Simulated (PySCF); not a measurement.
CH₄AlCl. Atoms are numbered in the order given.

```xyz
7

Al    -0.4059    -0.6206    -0.1645
H     -1.6139    -1.2078    -0.9944
Cl    -0.0287     1.4364    -0.4096
C      0.7390    -1.6189     1.0390
H      0.7088    -1.1901     2.0454
H      1.7815    -1.5680     0.7096
H      0.4544    -2.6714     1.1073
```

Geometry optimised at PBE0-D3(BJ)/def2-TZVP.

Computed with PBE0/def2-TZVPD (PySCF).

Mulliken values depend strongly on the basis, most of all with diffuse functions as here. Atomic charges (e):

| atom | Mulliken | meta-Löwdin | IAO |
|---|---|---|---|
| Al1 | 0.44 | 0.76 | 0.93 |
| H2 | -0.06 | -0.15 | -0.21 |
| Cl3 | -0.29 | -0.35 | -0.37 |
| C4 | -0.72 | -0.67 | -0.84 |
| H5 | 0.19 | 0.14 | 0.17 |
| H6 | 0.19 | 0.14 | 0.17 |
| H7 | 0.25 | 0.14 | 0.16 |
